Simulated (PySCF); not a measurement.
Atoms are numbered as in `[CH3:1][S:2][c:3]1[cH:4][p:5][c:6]([C:7]#[N:8])[p:9][cH:10]1`. Hydrogens are named by the atom that carries them.

Geometry: PBE0-D3(BJ)/def2-SVP; GIAO shifts from PySCF, gas phase, non-relativistic, averaged over equivalent atoms.

At KT3/pcSseg-1 (216 basis functions, 90 s wall time on 1 thread of an Arm Neoverse N1, shared host):
```
       atoms  δ (ppm)
          C6    148.9
      C4/C10    140.4
          C3    140.0
          C7    116.4
          C1     18.3
          S2     80.9
       P5/P9    248.9
          N8    320.2
H(C4)/H(C10)     8.21
       H(C1)     2.35
```

References, each an isolated molecule treated in the same way: 13C (σ = 182.31 ppm), 1H (σ = 31.32 ppm) vs TMS; 33S (σ = 516.28 ppm) vs CS2; 31P (σ = 332.35 ppm) vs H3PO4; NH3 for 15N (σ = 262.01 ppm).

Problem. Predict the values at PBE0/pcSseg-1 on the same geometry.

Solution. 
```
       atoms  δ at PBE0/pcSseg-1  change
          C6               165.2   +16.3
      C4/C10               153.2   +12.8
          C3               155.8   +15.8
          C7               125.2    +8.8
          C1                17.4    -0.9
          S2                54.6   -26.3
       P5/P9               294.6   +45.7
          N8               346.0   +25.8
H(C4)/H(C10)                8.55   +0.34
       H(C1)                2.38   +0.03
```

Shifts are taken against calculated references (same method and geometry level): TMS for 13C (σref 184.41), 1H (σref 31.27); 33S (σref 495.66) against CS2; 31P (σref 310.13) vs H3PO4; 15N (σref 265.67) vs NH3.

The largest change is at P5/P9 (phosphorus bonded to 2 C, in a 6-membered ring). Cost: 216 basis functions, 84 s wall time on 1 thread of an Arm Neoverse N1, shared host. The order of the carbon signals changes between the two levels.

The carbons averaged at δ 140.4 differ by 8 ppm in this conformer. Experimental scales use liquid or dissolved standards, which lie at an offset from isolated NH3 (liquid NH3: subtract about 20 ppm) and H3PO4. Unscaled 15N shifts of sp2 nitrogen come out 20 to 40 ppm too high even then.
